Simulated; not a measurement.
**Ligand exchange: CH8O2Si2 + C4H8O → CH8O3Si2 + C4H8**

Species: CH8O2Si2 `C[SiH](O)[SiH2]O`, singlet; C4H8O `C=CCCO`, singlet; CH8O3Si2 `C[SiH](O)[SiH](O)O`, singlet; C4H8 (1-butene) `C=CCC`, singlet. The partners trade H for OH: Si–H and C–OH bonds give way to Si–OH and C–H.

Shapes, held fixed at every level: PBE0-D4/def2-TZVP. Flexible molecules stand in one conformer, not always the lowest. Programs: an electronic-structure code. Electronic energies: no zero-point or thermal term.

| level | kind | ΔE (kJ/mol) | less CCSD(T)/CBS estimate |
| --- | --- | --- | --- |
| HF/def2-TZVPP | Hartree–Fock | -197.8 | -4.1 |
| r2SCAN-D4/def2-TZVPP | meta-GGA | -190.8 | +2.9 |
| B3LYP-D4/def2-TZVPP | global hybrid | -191.2 | +2.5 |
| PBE0-D4/def2-TZVPP | global hybrid | -184.8 | +8.9 |
| MP2/def2-TZVPP | perturbation theory | -199.2 | -5.5 |
| CCSD(T)/def2-TZVPP | coupled cluster or CI | -190.7 | +3.0 |
| CCSD/def2-TZVPP | coupled cluster or CI | -192.2 | +1.5 |
| CCSD(T)/CBS estimate | coupled cluster or CI | -193.7 | 0.0 |

The highest level, CCSD(T)/CBS estimate, gives ΔE = -193.7 kJ/mol; the levels span -199.2 to -184.8. The column of differences is taken from that level and isn't an error. No measured value is set beside it here. The CBS estimate extrapolates MP2 from def2-TZVPP and def2-QZVPP and adds CCSD(T) − MP2 in the triple-zeta set, cores frozen.

Cost: 17 of the runs behind this (inputs of 12 to 14 atoms) needed 1.9 s to 4.4 min of wall time each (median 4.6 s), on 2 to 4 threads of various AMD EPYC and Arm Neoverse processors (where recorded), plus one NVIDIA H100 GPU for 4 of the runs. Some hosts and some GPUs were shared with other jobs. The program was a development build.
